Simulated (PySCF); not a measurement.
## How a change of structure moves an absorption spectrum

Computed, not measured: TDDFT CAM-B3LYP/def2-SVPD, vertical, gas phase, core orbitals frozen in the response in PySCF 2.14.0, density-fitted response routines. Geometries: GFN2-xTB; one conformer of each isolated species. Triplets are in the Tamm–Dancoff approximation. 'Strongest' means the level of largest summed f among the lowest 8 singlets; it needn't be the same kind of state in each.

Parent: `CC(=C)C#P`, with lowest singlet excitation energy 3.86 eV, HOMO–LUMO gap 7.21 eV, mean static polarisability 77.0 au, oscillator strength of the strongest level 0.62, HOMO energy -8.01 eV, lowest triplet energy 2.51 eV. Its spectrum: 3.86 eV (f 0.000); 4.18 eV (f 0.088 summed over 2 states); 6.17 eV (f 0.617); 6.51 eV (f 0.004); 6.76 eV (f 0.025).

Task: How do these changes move the values? isopropenyl replaced by 4-FC6H4 (`Fc1ccc(C#P)cc1`); isopropenyl replaced by N(SiH3)2 (`[SiH3]N([SiH3])C#P`); isopropenyl replaced by 4-ClC6H4 (`P#Cc1ccc(Cl)cc1`); isopropenyl replaced by CHF2 (`FC(F)C#P`); isopropenyl replaced by tBu (`CC(C)(C)C#P`); isopropenyl replaced by CF=CF2 (`FC(F)=C(F)C#P`); isopropenyl replaced by NMe2 (`CN(C)C#P`); isopropenyl replaced by C2H4OCH3 (`COCCC#P`).

Result: 

| change | SMILES | Δ S1 (eV) | Δ gap (eV) | Δ α (au) | Δ f (strongest) | Δ HOMO (eV) | Δ T1 (eV) |
| --- | --- | --- | --- | --- | --- | --- | --- |
| isopropenyl replaced by 4-FC6H4 | Fc1ccc(C#P)cc1 | +0.02 | -0.34 | +35.3 | -0.12 | +0.15 | +0.12 |
| isopropenyl replaced by N(SiH3)2 | [SiH3]N([SiH3])C#P | -0.24 | +0.58 | +20.4 | -0.13 | +0.48 | +0.73 |
| isopropenyl replaced by 4-ClC6H4 | P#Cc1ccc(Cl)cc1 | +0.02 | -0.50 | +53.4 | -0.06 | +0.15 | +0.07 |
| isopropenyl replaced by CHF2 | FC(F)C#P | +0.29 | +1.55 | -27.8 | +0.13 | -1.81 | +0.69 |
| isopropenyl replaced by tBu | CC(C)(C)C#P | +0.44 | +1.68 | +8.0 | +0.35 | -0.62 | +0.82 |
| isopropenyl replaced by CF=CF2 | FC(F)=C(F)C#P | -0.46 | -0.06 | -9.1 | +0.03 | -0.45 | -0.06 |
| isopropenyl replaced by NMe2 | CN(C)C#P | -0.76 | +0.07 | -3.2 | +0.31 | +1.16 | +0.22 |
| isopropenyl replaced by C2H4OCH3 | COCCC#P | +0.40 | +1.60 | +2.1 | -0.52 | -0.71 | +0.79 |

S1 falls most with isopropenyl replaced by NMe2 (-0.76 eV), and it rises most with isopropenyl replaced by tBu (+0.44 eV). S1 is simply the lowest singlet of each species and needn't be the same kind of state throughout. Over these 8 changes the shifts of S1 and of the HOMO–LUMO gap correlate with r = 0.67.

Lowest levels of each derivative:
- `Fc1ccc(C#P)cc1`: 3.88 eV (f 0.000); 4.07 eV (f 0.187); 4.21 eV (f 0.000)
- `[SiH3]N([SiH3])C#P`: 3.63 eV (f 0.000); 4.46 eV (f 0.009); 4.96 eV (f 0.000)
- `P#Cc1ccc(Cl)cc1`: 3.88 eV (f 0.000); 4.02 eV (f 0.259); 4.17 eV (f 0.000)
- `FC(F)C#P`: 4.15 eV (f 0.000); 4.55 eV (f 0.000); 4.58 eV (f 0.000)
- `CC(C)(C)C#P`: 4.30 eV (f 0.000); 4.65 eV (f 0.002 summed over 2 states); 7.10 eV (f 0.127 summed over 2 states)
- `FC(F)=C(F)C#P`: 3.40 eV (f 0.000); 4.14 eV (f 0.088); 4.39 eV (f 0.000)
- `CN(C)C#P`: 3.10 eV (f 0.000); 4.61 eV (f 0.026); 5.22 eV (f 0.045)
- `COCCC#P`: 4.26 eV (f 0.000); 4.63 eV (f 0.001); 4.64 eV (f 0.000)

Timing: 9 timed runs behind this (TDDFT CAM-B3LYP/def2-SVPD; inputs of 6 to 15 atoms) took 9.4 s to 1.9 min of wall time each (median 36 s), on one thread of various Arm Neoverse and Intel Xeon processors (where recorded). Some hosts were shared with other jobs.
